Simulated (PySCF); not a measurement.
These 3 structures share the formula C7H10. Theory: PBE0-D3(BJ)/def2-SVP geometry optimisation, gas phase (PySCF 2.14.0). Energies are electronic, without zero-point or thermal terms, for one conformer each. No frequencies were run at this level. Point groups hold within 0.08 Å.

Task: Order them by energy at this level, lowest first, and give relative energies in kcal/mol.
A. `[CH2:1]=[C:2]1[CH:3]=[C:4]1[CH2:5][CH2:6][CH3:7]` with C3–C4–C5–C6 0°, C4–C5–C6–C7 180°
B. `[CH2:1]=[CH:2]/[CH:3]=[CH:4]\[CH2:5][CH:6]=[CH2:7]` with C1–C2–C3–C4 180°, C3–C4–C5–C6 -114°, C4–C5–C6–C7 -116°
C. `[CH:1]#[C:2][CH:3]1[CH2:4][CH2:5][CH2:6][CH2:7]1` with C2–C3–C4–C5 119°, C3–C4–C5–C6 29°, C4–C5–C6–C7 -43°, C5–C6–C7–C3 40°

Result: C (0.0), B (3.3), A (25.5).

As drawn, the lowest has a C≡C bond, which the highest lacks; the highest has a three-membered ring and a C=C bond outside aromatic rings, which the lowest lacks.

```csv
SMILES,E (Eh),E rel (kcal/mol),dipole (D),point group,"A, B, C (MHz)"
C#CC1CCCC1,-272.18052,0.0,0.93,C1,"5741, 1844, 1580"
C=C/C=C\CC=C,-272.17530,3.3,0.15,C1,"9255, 1029, 981.6"
C=C1C=C1CCC,-272.13986,25.5,2.74,Cs,"9638, 1125, 1026"
```

Run times: 3 timed runs behind this (PBE0-D3(BJ)/def2-SVP geometry optimisation; inputs of 17 atoms) needed 39 to 61 s of wall time each, on one thread of Arm Neoverse V1 (where recorded). Some hosts were shared with other jobs.
